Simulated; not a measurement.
A geometry optimisation was started from the structure below. SnH4, start shape: tetrahedral.

```xyz
5

Sn     0.0000     0.0000     0.0000
H      0.0000     0.0000     1.7458
H      1.6460     0.0000    -0.5819
H     -0.8230     1.4255    -0.5819
H     -0.8230    -1.4255    -0.5819
```
Charge 0, spin multiplicity 1.

Q: What does the optimisation end at, by frozen-core CCSD(T)/def2-TZVP with def2 ECPs, restricted as run?

A: After 4 energy evaluations the energy has fallen by 1.53 kcal/mol and the intended bonds are there, in a shape that is tetrahedral. The end point (Td): minimum.

Final geometry:
```xyz
5

Sn     0.0000     0.0000     0.0000
H      0.0000     0.0000     1.6970
H      1.5999     0.0000    -0.5656
H     -0.7999     1.3855    -0.5656
H     -0.7999    -1.3855    -0.5656
```

Frozen orbitals beyond the core potentials: 4. Bonds are judged by distance (1.2 times the sum of covalent radii, 1.32 for bridging hydrogen, 1.5 where pieces are held stiffly; atoms across a flat four-ring of two O, N, S or halogen bridges, and doubly bridged s-block atoms, are not joined).
